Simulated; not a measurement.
The numbers below are computed, except where a source is named.
Al3+, configuration [Ne]. Level of theory: scalar-relativistic Kohn-Sham, LB94 model potential, spin-polarised, spherical densities, finite nucleus; Fermi nuclear charge, rms radius 3.061 fm (a radial shooting solver on a logarithmic mesh with Libxc functionals).

X-ray form factor f0, the Fourier transform of the density (f0(0) = 10):

sin(theta)/lambda (1/angstrom),f0 (electrons)
0.05,9.933
0.1,9.735
0.15,9.419
0.2,9.004
0.25,8.510
0.3,7.964
0.4,6.804
0.5,5.680
0.6,4.688
0.8,3.222
1,2.354
1.25,1.789
1.5,1.504
2,1.202

Cost: the run behind this took 1.2 s (wall time) on one thread (processor not recorded).
